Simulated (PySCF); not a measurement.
Computed magnetic data of one metal complex (SC-NEVPT2 in the d shell, PySCF, with spin-orbit coupling):

| T / K | χT / cm³ K mol⁻¹ | μeff / μB |
| --- | --- | --- |
| 2 | 2.712 | 4.66 |
| 5 | 2.714 | 4.66 |
| 10 | 2.717 | 4.66 |
| 20 | 2.724 | 4.67 |
| 30 | 2.730 | 4.67 |
| 50 | 2.744 | 4.68 |
| 75 | 2.760 | 4.70 |
| 100 | 2.777 | 4.71 |
| 150 | 2.810 | 4.74 |
| 200 | 2.843 | 4.77 |
| 250 | 2.876 | 4.79 |
| 300 | 2.909 | 4.82 |

Powder magnetisation at 2 K: 1.16 μB at 0.5 T, 2.07 μB at 1 T, 3.03 μB at 2 T, 3.38 μB at 3 T, 3.57 μB at 5 T, 3.61 μB at 7 T.

Question: Which of these complexes, all computed at model or optimised geometries, gave the data?
A. MoI3 (d3, trigonal planar)
B. [CoBr4]2- (d7, tetrahedral)
C. [Cr(CN)5]2- (d3, square pyramidal)
D. [Cr(NCH)6]3+ (d3, octahedral)

Answer: B. [CoBr4]2- (d7, tetrahedral) has NEVPT2: 2S+1 = 4, 4.82 μB at 300 K, 4.66 μB at 10 K, 3.61 μB at 7 T. The others: MoI3 (d3, trigonal planar) has NEVPT2: 2S+1 = 4, 3.79 μB at 300 K, 3.52 μB at 10 K, 2.02 μB at 7 T; [Cr(NCH)6]3+ (d3, octahedral) has NEVPT2: 2S+1 = 4, 3.85 μB at 300 K, 3.83 μB at 10 K, 2.95 μB at 7 T; [Cr(CN)5]2- (d3, square pyramidal) has NEVPT2: 2S+1 = 4, 3.85 μB at 300 K, 3.83 μB at 10 K, 2.94 μB at 7 T.

The d shell alone is too small an active space for MoI3 (an active orbital has only 0.67 squared overlap with the free ion's shell): its levels, fitted parameters, g values and moments show what this model gives and aren't sound predictions.

The d shell alone is too small an active space for [Cr(CN)5]2- (an active orbital has only 0.69 squared overlap with the free ion's shell): its levels, fitted parameters, g values and moments show what this model gives and aren't sound predictions.

Cost: 4 timed runs behind this (inputs of 4 to 19 atoms) took 24 to 45 s of wall time each, on one thread of Arm Neoverse V1 or Arm Neoverse V2. The hosts were shared with other jobs.
